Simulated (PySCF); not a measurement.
# Two-component Hartree-Fock for No⁶¹⁺ (nobelium, charge +61)

Start: [Kr] 4d5; 4d3/2 filled at m_j = -3/2, -1/2, +1/2, +3/2; 4d5/2 filled at m_j = +5/2. Calculated with PySCF 2.14 in an uncontracted even-tempered set (16 s from 11 bohr⁻², ratio 2.8; 14 p from 14 bohr⁻², ratio 2.8; 9 d from 14 bohr⁻², ratio 2.8; 3 f from 55 bohr⁻², ratio 3): generalised Hartree-Fock with the X2C-1e Hamiltonian and a Gaussian nucleus; one run each with spin-orbit coupling (SO) switched off, then screened by Boettger's factors.

```
spinor shell  electrons  ε, spin-free (eV)  ε, screened SO (eV)  weight of nominal j (screened SO)  rms radius, screened SO (bohr)
       1s1/2          2          -153817.2            -153652.0                              1.000                          0.0129
       2s1/2          2           -33010.5             -32953.2                              1.000                          0.0525
       2p1/2          2           -27106.7             -31997.0                              1.000                          0.0435
       3s1/2          2           -11208.9             -11187.0                              1.000                           0.134
       3p1/2          2            -9571.5             -10758.4                              1.000                           0.126
       3p3/2          4            -9571.5              -9162.9                              1.000                           0.147
       3d3/2          4            -8357.7              -8535.5                              1.000                           0.126
       3d5/2          6            -8357.7              -8221.7                              1.000                           0.131
       4s1/2          2            -5145.5              -5137.0                              1.000                           0.279
       4p1/2          2            -4554.6              -4962.0                              1.000                           0.272
       4p3/2          4            -4554.6              -4410.7                              1.000                           0.307
       4d3/2          4            -4102.6              -4149.8                              0.999                           0.289
       4d5/2          1            -4102.6              -4044.6                              1.000                           0.297
```

Task: Where does 2p3/2 lie, and what is the 2p spin-orbit splitting (screened SO)?

Result: At -25510.9 eV, 6486.2 eV above 2p1/2.

```
   quantity     spin-free   screened SO
E (hartree)  -33517.12554  -33702.60577
        M_J           5/2           5/2
       ⟨J²⟩         8.750         8.751
       ⟨L²⟩         0.000         7.509
       ⟨S²⟩         8.750         2.847
```

Each row is a mean over spinors that exchange with the open shell spreads, by up to 22.462 eV (4p3/2).

Breit and QED terms are absent; they matter most for the inner s and p1/2 levels.

Densities and radii are taken from the X2C orbitals without a picture-change correction, which distorts them close to the nucleus.

Without spin-orbit coupling the j labels of p, d and f shells carry no meaning; the spin-free column gives the mean over the occupied spinors of each nl shell.

Of two timed runs behind this, the shorter took 7.3 s of wall time and the longer 19 s, on one thread of AMD EPYC 7R13. The hosts were shared, so the times are rough. Work shared with other runs, such as the integrals, isn't counted.
